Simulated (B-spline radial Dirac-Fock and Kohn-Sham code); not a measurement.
Auger decay of the M5 hole in Pa⁶⁺

System: Pa⁶⁺, configuration 1s2 2s2 2p6 3s2 3p6 3d10 4s2 4p6 4d10 4f14 5s2 5p6 5d10 6s2 6p5.

Model: independent-particle rates on relativistic LDA orbitals of the hole state (multipoles up to L = 3, Coulomb Auger matrix elements, transition energies from Dirac-Fock). Program: a B-spline atomic structure program. Kinetic energies are configuration averages from the vacuum level; the two-hole energies are estimated from single-hole states.

```
transition  kinetic energy (eV)  width (meV)  share (%)
   M5-N1N5               1216.7          113        3.3
   M5-N2N5               1377.9          115        3.4
   M5-N3N5               1599.9          167        4.9
   M5-N4N5               1856.7          240        7.0
   M5-N5N5               1897.8          265        7.7
   M5-N4N7               2210.2          144        4.2
   M5-N5N6               2240.8          223        6.5
   M5-N5N7               2253.2          362       10.6
   M5-N6N7               2593.8          628       18.4
   M5-N7N7               2604.8          429       12.5
```

The listed channels hold 78 % of the non-radiative rate. Summed by principal shells, of 3.42 eV in all: MNN 85.1 %, MNO 13.3 %, MNP 0.8 %, MOO 0.7 %.

Values without a named source are computed, but for edge energies of neutral atoms, which are taken from tables.
